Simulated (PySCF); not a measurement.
Cartesian coordinates (Å):
```xyz
5

Ni     0.0466    -0.1117    -0.1213
O     -1.3859    -1.0588    -0.0850
H     -2.3055    -0.8533     0.1072
O      1.3186     1.0267    -0.3122
H      1.6516     1.5200    -1.0676
```
Charge 0, spin multiplicity 3.

**Question.** Give the charge on the central atom (meta-Löwdin), highest occupied spin orbital, charge on the central atom (Mulliken), coordination number and dipole moment at the level PySCF with TPSSh-D3(BJ)/def2-TZVP // r2SCAN-D4/def2-SVP.

**Answer.** 
| Property | Value |
|---|---|
| charge on the central atom (meta-Löwdin) | 1.01 e |
| highest occupied spin orbital | -6.99 eV |
| charge on the central atom (Mulliken) | 0.66 e |
| coordination number | 2 |
| dipole moment | 1.15 D |
